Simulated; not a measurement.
Program: an electronic-structure code.

Input file:

```yaml
crystal:
  periodic: [false, false, false]
  atoms:
    - { symbol: Ta, position_ang: [-0.400993, 1.004007, -0.071226] }
    - { symbol: Cl, position_ang: [1.885941, 1.042587, 0.150701] }
    - { symbol: Cl, position_ang: [-0.631646, 1.673984, 2.162946] }
    - { symbol: Cl, position_ang: [-0.169994, 0.32788, -2.305958] }
    - { symbol: Cl, position_ang: [-1.516907, 2.891065, -0.754453] }
    - { symbol: Cl, position_ang: [-1.568229, -0.923237, 0.388158] }
    - { symbol: P, position_ang: [1.82248, -3.87211, 1.718052] }
    - { symbol: H, position_ang: [1.258937, -4.619396, 0.659808] }
    - { symbol: H, position_ang: [3.139881, -4.344673, 1.526136] }
    - { symbol: H, position_ang: [1.999331, -2.691705, 0.963133] }
basis:
  gaussian: { orbitals: def2-SVP }
hamiltonian:
  xc: hf
neb:
  order_check: false
  images: 5
  f_tol: 0.03
  max_iterations: 8
  final_atoms:
    - { symbol: Ta, position_ang: [-0.88641337, -0.38695198, 0.31016904] }
    - { symbol: Cl, position_ang: [3.92100675, -0.20556212, 0.26012521] }
    - { symbol: Cl, position_ang: [-0.73619898, 0.03813078, 2.60837497] }
    - { symbol: Cl, position_ang: [-0.78304625, -1.29408762, -1.84705858] }
    - { symbol: Cl, position_ang: [0.23230432, 1.53711324, -0.2772592] }
    - { symbol: Cl, position_ang: [-3.19074575, -0.51417227, 0.3720206] }
    - { symbol: P, position_ang: [0.29593806, -2.53852115, 0.94375038] }
    - { symbol: H, position_ang: [1.18360777, -2.73305621, -0.12631321] }
    - { symbol: H, position_ang: [1.21771408, -2.11177449, 1.91264664] }
  initial_path: idpp
```

Command:

```bash
$ dft run input.yaml --threads 4 --pin off --max-ram 5120MiB --backend cpu --events-out ev --progress --plain --runs-dir out
```

Problem. What does the program answer?

Solution. The program refused the input.

```
Error: invalid value for `neb.final_atoms`: lists 9 atoms but crystal.atoms has 10 — the final endpoint must contain the same atoms in the same order
```

Time and hardware: the run behind this (10 atoms in its input) lasted 0.04 s of wall time on 4 threads of Arm Neoverse V1. The host was shared with other jobs. The program was a development build.
